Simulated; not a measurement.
All-electron atom: Dy3+ in [Xe] 4f9 (the NIST ground configuration).

Method: scalar-relativistic Kohn-Sham, MS2 meta-GGA, spin-polarised, spherical densities, finite nucleus; open shells are filled with parallel spins first (spin-orbit coupling, left out, can overturn this in heavy ions); meta-GGA in the generalised Kohn-Sham scheme; Fermi nuclear charge, rms radius 5.2218 fm; computed with a radial shooting solver on a logarithmic mesh with Libxc functionals.

Energy parts (eV):
part                      energy
total                 -330737.42
kinetic                356788.16
electron-nucleus      -807358.32
Hartree                126946.66
exchange-correlation    -7113.92

Orbitals (lengths in bohr, moments of r in powers of bohr):
orbital	occ.	eigenvalue (eV)	<r^4>	<r>
1s up	1	-53726.97	9.909e-07	0.02111
1s down	1	-53726.97	9.909e-07	0.02111
2s up	1	-8982.013	0.0001556	0.08971
2s down	1	-8981.939	0.0001556	0.08971
2p up	3	-7967.509	0.0001175	0.07946
2p down	3	-7967.447	0.0001175	0.07946
3s up	1	-2031.143	0.005932	0.2343
3s down	1	-2029.723	0.005912	0.2341
3p up	3	-1718.426	0.006263	0.2333
3p down	3	-1716.767	0.006240	0.2331
3d up	5	-1317.620	0.004976	0.2123
3d down	5	-1316.055	0.004952	0.2121
4s up	1	-432.0723	0.1445	0.5290
4s down	1	-427.7578	0.1446	0.5291
4p up	3	-328.8416	0.1900	0.5603
4p down	3	-324.4003	0.1905	0.5605
4d up	5	-188.4372	0.2968	0.6072
4d down	5	-183.7071	0.3010	0.6083
5s up	1	-79.3212	4.800	1.270
5s down	1	-77.5072	5.095	1.289
5p up	3	-54.3858	8.996	1.469
5p down	3	-53.0988	9.488	1.490
4f up	7	-36.3046	1.718	0.7963
4f down	2	-31.7428	2.186	0.8250

The highest occupied level is 4f down at -31.743 eV. The spin density at the nucleus is 5.04 e/bohr^3 (1s 0.02, 2s -1.09, 3s -18.98, 4s 6.20, 5s 18.88). Summed over all electrons, <r^2> = 34.16 bohr^2, which gives a Langevin (diamagnetic) susceptibility term of -27.1 x 10^-6 cm^3/mol. For comparison, the ionisation energy in NIST's Atomic Spectra Database is 41.2 eV (semi-empirical). In exact Kohn-Sham theory the highest level is minus the ionisation energy, but local and semilocal functionals leave it too shallow, through self-interaction and a potential that decays too fast; potentials with the right tail come closer. Spin moment in Bohr magnetons: 5. The density falls to 0.001 e/bohr^3 at r = 3.18 bohr. The electron density at the nucleus is 7.774e+05 e/bohr^3 (large components only).

Run on one thread of a shared host, so times are rough (Intel(R) Xeon(R) Platinum 8488C): 0.24 s of CPU time, 0.26 s wall, 12 iterations on 2213 mesh points.
